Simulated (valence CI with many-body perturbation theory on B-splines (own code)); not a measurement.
# Sensitivity of CI+MBPT for Md XXXVII

Calculated by configuration interaction combined with many-body perturbation theory (CI+MBPT): five valence electrons over a frozen Dirac-Fock core [Kr] 4d10 4f14, radial functions for each j: 6 s, 6 p, 5 d, 3 f, 1 g, with the one-electron correlation potential Σ1, the two-electron term Σ2, the three-electron term Σ3, Breit, model QED; selected CI, second order for the rest, scaled by the run's own slope (own B-spline code, finite nucleus).

No measured spectrum was set against this ion. As an estimate, large intervals hold to a few tenths of a per cent, small ones and those within an open d or f shell to about a per cent. The list stops below the first excitations out of the core.

The reference run has the lowest level (5s^2 5p1/2^2 5p3/2) J=3/2 and an ionisation energy of 1281.43 eV. Its largest variational space holds 10000 state functions.

Levels are named by their leading jj configuration (3d3/2^4 stands for four electrons in 3d with j = 3/2), which in mixed levels can hold well under half, so a name can repeat and another be missing.

Changed runs:
A. averaging of valence orbitals over low configurations on → off
B. scale of Σ1 1 → 1.1
C. QED terms on → off
D. start configuration 5s2 5p3 → 5s2 6p3 (bad on purpose)

Excitation energies of the reference run in cm⁻¹, and shifts in cm⁻¹:

```csv
Level,Reference,A,B,C
(5s^2 5p1/2 5p3/2^2) J=3/2,1021330,+1.3,+664,-287
(5s^2 5p1/2 5p3/2^2) J=5/2,1052400,+2.6,+665,-282
(5s^2 5p1/2^2 5d3/2) J=3/2,1073700,+11,+207,+2332
(5s^2 5p1/2 5p3/2^2) J=1/2,1093240,+1.6,+668,-282
(5s^2 5p1/2^2 5d5/2) J=5/2,1300370,+12,+349,+1951
(5s 5p1/2^2 5p3/2^2) J=5/2,1722490,+14,+654,+8536
(5s 5p1/2^2 5p3/2^2) J=1/2,1810010,+12,+664,+8490
(5s 5p1/2^2 5p3/2^2) J=3/2,1817650,+11,+667,+8320
Ionisation energy (eV),1281.43,+0.0011,+0.23,+0.19
```

Run D: It gave no result: the start configuration must fill the lowest shells above the core. The program said: "6p is not the lowest shell of its kind above the core".

Run times: 4 of the runs behind this took 73 to 75 s of wall time each, on one thread of Arm Neoverse V1. The hosts were shared with other jobs.
